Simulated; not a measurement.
Reaction (ligand exchange at a Ge–C bond): `O[SiH](O)/C=[CH]\[GeH3]` + `SS` → `S[S][GeH3]` + `C=C[SiH](O)O`

Computed with an electronic-structure code on PBE0-D4/def2-TZVP structures; ΔE is electronic, products minus reactants. CBS: MP2 limit from def2 TZ/QZ plus the TZ coupled-cluster correction, frozen cores. This one scheme is used for every species. DFT in def2-TZVPP. For Ge outer-core shells are correlated without core-valence functions, which leaves a few kJ/mol of doubt a bond. Scalar relativity is left out up to krypton. Each species was taken in one conformer, which may not be the lowest.

(1) Is it downhill or uphill in electronic energy at CCSD(T)/CBS, and by how much? (Best estimate.)

(2) What do these levels give: PBE-D4, r2SCAN-D4, PBE0-D4, ωB97X-V, ωB97M-V, B2PLYP, PBE0, MP2/def2-TZVPP, CCSD(T)/def2-TZVPP, HF/def2-QZVPP, SCS-MP2/def2-QZVPP, HF/CBS(def2)? (An estimate is asked.)

Largest T1 diagnostic among the species: 0.012.

Results:

(1) Computed: Downhill: ΔE = -15.7 kcal/mol.

(2) The calculation gave: PBE-D4 -16.2, r2SCAN-D4 -16.6, PBE0-D4 -16.4, ωB97X-V -15.7, ωB97M-V -15.8, B2PLYP -16.6, PBE0 -17.0, MP2/def2-TZVPP -15.8, CCSD(T)/def2-TZVPP -15.0, HF/def2-QZVPP -18.2, SCS-MP2/def2-QZVPP -16.1, HF/CBS(def2) -18.2 kcal/mol.

The D4 term adds +1.0 kcal/mol with B3LYP and +0.6 kcal/mol with PBE0; it sums over pairs of atoms, weighted by their polarisabilities, and B3LYP, whose exchange is more repulsive, gets the larger term. In def2-TZVPP, CCSD(T) changes the Hartree–Fock value by +3.1 kcal/mol (the triples alone add +0.1 kcal/mol) and MP2 changes it by +2.3 kcal/mol.

B3LYP here is the variant with VWN-RPA as its local correlation; programs differ in this.

Wall times of runs on species here (4 to 14 atoms): PBE0-D4/def2-TZVPP single point (4 runs), 0.65 to 11 s each on 2 to 4 threads, plus one NVIDIA H100 GPU for one of the runs; PBE0-D4/def2-TZVP vibrational analysis (3 runs), 11 s to 3.4 min each on 2 to 4 threads. They ran on various AMD EPYC, Arm Neoverse and Intel Xeon processors. The hosts and some GPUs were shared with other jobs. The program was a development build.
